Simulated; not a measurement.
Geometry optimisation, RKS CAM-B3LYP/STO-3G.

input.yaml

```yaml
crystal:
  periodic: [false, false, false]
  atoms:
    - { symbol: B, position_ang: [1.1847, -2.3589, 0.07] }
    - { symbol: C, position_ang: [0.5599, -0.9122, 0.4562] }
    - { symbol: C, position_ang: [0.5626, -0.4916, 1.7142] }
    - { symbol: Si, position_ang: [-0.0829, 0.1791, -0.8675] }
    - { symbol: Al, position_ang: [1.0559, 2.1821, -1.0131] }
    - { symbol: Si, position_ang: [-2.2906, 0.635, -0.3851] }
    - { symbol: H, position_ang: [1.1323, -2.672, -1.0628] }
    - { symbol: H, position_ang: [1.6425, -3.009, 0.8707] }
    - { symbol: H, position_ang: [1.0198, -1.0977, 2.5559] }
    - { symbol: H, position_ang: [0.2023, 0.4811, 2.0278] }
    - { symbol: H, position_ang: [-0.1004, -0.5157, -2.1428] }
    - { symbol: H, position_ang: [0.8908, 3.2292, 0.226] }
    - { symbol: H, position_ang: [2.4824, 2.1437, -1.6124] }
    - { symbol: H, position_ang: [-3.0735, -0.6268, -0.2875] }
    - { symbol: H, position_ang: [-2.8578, 1.4599, -1.4325] }
    - { symbol: H, position_ang: [-2.3507, 1.3513, 0.927] }
basis:
  gaussian: { orbitals: STO-3G }
hamiltonian:
  xc: cam_b3lyp
relax:
  f_tol: 0.015
  max_steps: 40
```

Command:

```bash
$ dft run input.yaml --threads 1 --pin off --max-ram 2048MiB --backend cpu --events-out ev --progress --plain --runs-dir out
```

**Question.** Where does it end, and by what steps?

**Answer.** The run ended unconverged. Limits of this set-up: minimal basis. After 39 steps the energy has fallen by 0.945 eV; H7 moved furthest, 1.56 Å.

| step | energy less start (eV) | largest force component (eV/Å) | accepted |
| --- | --- | --- | --- |
| 0 | 0.0000 | 2.896 | yes |
| 2 | -0.8504 | 0.783 | yes |
| 4 | -0.8920 | 0.300 | no |
| 6 | -0.9089 | 0.051 | yes |
| 8 | -0.9108 | 0.120 | yes |
| 10 | -0.9125 | 0.181 | yes |
| 12 | -0.9145 | 0.105 | yes |
| 14 | -0.9158 | 0.061 | yes |
| 16 | -0.9174 | 0.173 | yes |
| 18 | -0.9121 | 0.136 | no |
| 20 | -0.9225 | 0.106 | yes |
| 22 | -0.9240 | 0.106 | yes |
| 24 | -0.9261 | 0.122 | yes |
| 26 | -0.9274 | 0.198 | yes |
| 28 | -0.9311 | 0.083 | yes |
| 30 | -0.9327 | 0.078 | yes |
| 32 | -0.9372 | 0.109 | yes |
| 34 | -0.9397 | 0.123 | yes |
| 36 | -0.9422 | 0.061 | yes |
| 38 | -0.9442 | 0.070 | yes |
| 39 | -0.9452 | 0.077 | yes |

```xyz
16
Properties=species:S:1:pos:R:3
B 1.704 -1.876 0.252
C 0.486 -0.971 0.518
C -0.030 -1.018 1.766
Si -0.168 0.188 -0.812
Al 1.313 1.893 -1.227
Si -2.246 0.866 -0.267
H 2.350 -1.755 -0.718
H 2.021 -2.690 1.032
H 0.374 -1.685 2.539
H -0.875 -0.397 2.100
H -0.320 -0.638 -1.988
H 2.176 2.438 -0.129
H 1.397 2.505 -2.593
H -3.137 -0.232 -0.003
H -2.825 1.646 -1.330
H -2.242 1.704 0.904
```

Time of the run: 3.6 min on 1 thread of Arm Neoverse V1, on a shared host, peak memory 0.17 GiB.
